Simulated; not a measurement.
Mean bond length (Å) of eight silicon and germanium compounds: PBE-D3(BJ) beside B3LYP-D3(BJ), computed with an electronic-structure code for isolated molecules in the bases named; differences from unrounded values. The eight are the first of their class met in an unordered collection, after screening for sound electronic states; none was chosen by its value. Each level has its own optimised geometry.

```json
[
 {"molecule": "C₃H₇ClSi, SMILES [SiH3]C/C=C\\Cl", "basis": "def2-SVP", "B3LYP-D3(BJ)": "1.395"},
 {"molecule": "C₄H₇FSi, SMILES F[SiH2]/C=C\\C=C", "basis": "def2-SVP", "B3LYP-D3(BJ)": "1.342"},
 {"molecule": "BH6NO2Si, SMILES [SiH2](N)B(O)O", "basis": "def2-SVP", "B3LYP-D3(BJ)": "1.351"},
 {"molecule": "Si(H)(Cl)(Et)(NH2) (C2H8ClNSi), SMILES CC[SiH](N)Cl", "basis": "def2-SVP", "B3LYP-D3(BJ)": "1.356"},
 {"molecule": "B(H)(Me)(OSiH3) (CH7BOSi), SMILES CBO[SiH3]", "basis": "def2-SVP", "B3LYP-D3(BJ)": "1.360"},
 {"molecule": "C₃H₁₀Si₃, SMILES C=CC1[SiH2][SiH2][SiH2]1", "basis": "def2-SVP", "B3LYP-D3(BJ)": "1.548"},
 {"molecule": "C2H10N2Si2, SMILES N(/[SiH3])=C(\\[SiH2]N)C", "basis": "def2-SVP", "B3LYP-D3(BJ)": "1.400"},
 {"molecule": "C4H9ClSi, SMILES [SiH3]C[C@@H]1C[C@@H]1Cl", "basis": "def2-SVP", "B3LYP-D3(BJ)": "1.385"}
]
```

Problem. Estimate the PBE-D3(BJ) values and say how PBE-D3(BJ) differs from B3LYP-D3(BJ) over the set. (An estimate is asked for; the answer gives what the named calculation found.)

Solution. 
```json
[
 {"molecule": "C₃H₇ClSi, SMILES [SiH3]C/C=C\\Cl", "PBE-D3(BJ)": "1.403", "difference": "0.008"},
 {"molecule": "C₄H₇FSi, SMILES F[SiH2]/C=C\\C=C", "PBE-D3(BJ)": "1.351", "difference": "0.009"},
 {"molecule": "BH6NO2Si, SMILES [SiH2](N)B(O)O", "PBE-D3(BJ)": "1.362", "difference": "0.011"},
 {"molecule": "Si(H)(Cl)(Et)(NH2) (C2H8ClNSi), SMILES CC[SiH](N)Cl", "PBE-D3(BJ)": "1.364", "difference": "0.008"},
 {"molecule": "B(H)(Me)(OSiH3) (CH7BOSi), SMILES CBO[SiH3]", "PBE-D3(BJ)": "1.370", "difference": "0.010"},
 {"molecule": "C₃H₁₀Si₃, SMILES C=CC1[SiH2][SiH2][SiH2]1", "PBE-D3(BJ)": "1.556", "difference": "0.008"},
 {"molecule": "C2H10N2Si2, SMILES N(/[SiH3])=C(\\[SiH2]N)C", "PBE-D3(BJ)": "1.410", "difference": "0.010"},
 {"molecule": "C4H9ClSi, SMILES [SiH3]C[C@@H]1C[C@@H]1Cl", "PBE-D3(BJ)": "1.392", "difference": "0.007"}
]
```
PBE-D3(BJ) lies below B3LYP-D3(BJ) in 0 and above it in 8 of the eight; the mean signed difference is 0.009 and the largest 0.011 Å.
